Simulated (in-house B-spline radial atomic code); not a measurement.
Whole-atom quantities along the 74-electron series, configuration [Xe] 4f14 5d6. Computed with an all-electron radial atomic-structure program (B-spline basis): non-relativistic Hartree-Fock, average of the configuration, point nuclei.

For ions that NIST doesn't list, the configuration is carried over from the isoelectronic series.

This level leaves out relativity, spin-orbit splitting included, which matters for heavy ions.

| ion | Z | E/Z² (Eh) | Σ<r²> (bohr²) | n(0)/Z³ (bohr⁻³) | Lamb diamagnetic shielding (ppm) | repulsion over attraction |
| --- | --- | --- | --- | --- | --- | --- |
| Db31+ | 105 | -3.1491 | 8.8365 | 0.725 | 13495.2 | 0.13017 |
| Sg32+ | 106 | -3.158 | 8.5542 | 0.72523 | 13647.6 | 0.12923 |
| Bh33+ | 107 | ? | ? | ? | ? | ? |
| Hs34+ | 108 | -3.1754 | 8.0307 | 0.72569 | 13952.3 | 0.12739 |
| Mt35+ | 109 | -3.1839 | 7.7876 | 0.72591 | 14104.6 | 0.12648 |
| Ds36+ | 110 | ? | ? | ? | ? | ? |
| Rg37+ | 111 | -3.2006 | 7.335 | 0.72634 | 14409.2 | 0.1247 |
| Cn38+ | 112 | ? | ? | ? | ? | ? |
| Fl40+ | 114 | -3.2247 | 6.7295 | 0.72697 | 14866 | 0.1221 |
| Mc41+ | 115 | -3.2326 | 6.545 | 0.72717 | 15018.2 | 0.12125 |
| Lv42+ | 116 | -3.2403 | 6.3682 | 0.72737 | 15170.5 | 0.12041 |
| Ts43+ | 117 | -3.2479 | 6.1987 | 0.72757 | 15322.7 | 0.11959 |
| Og44+ | 118 | -3.2553 | 6.0361 | 0.72777 | 15474.9 | 0.11877 |

(1) Fill in the row of Bh33+.

(2) Fill in the row of Ds36+.

(3) Fill in the row of Cn38+.

(4) With what power of Z does the column «Σ<r²> (bohr²)» change over this range?

Results:

(1) E/Z² (Eh): -3.1668; Σ<r²> (bohr²): 8.2859; n(0)/Z³ (bohr⁻³): 0.72546; Lamb diamagnetic shielding (ppm): 13799.9; repulsion over attraction: 0.12831.

(2) E/Z² (Eh): -3.1923; Σ<r²> (bohr²): 7.556; n(0)/Z³ (bohr⁻³): 0.72613; Lamb diamagnetic shielding (ppm): 14256.9; repulsion over attraction: 0.12559.

(3) E/Z² (Eh): -3.2088; Σ<r²> (bohr²): 7.124; n(0)/Z³ (bohr⁻³): 0.72655; Lamb diamagnetic shielding (ppm): 14561.5; repulsion over attraction: 0.12382.

(4) A fit of the logarithm of its size against log Z from Z = 105 to 118 has slope -3.26. Unscreened non-relativistic hydrogenic orbitals would give -2.

Timing: 13 timed runs behind this needed 0.07 to 0.32 s of wall time each (median 0.11 s), on one thread (processor not recorded).
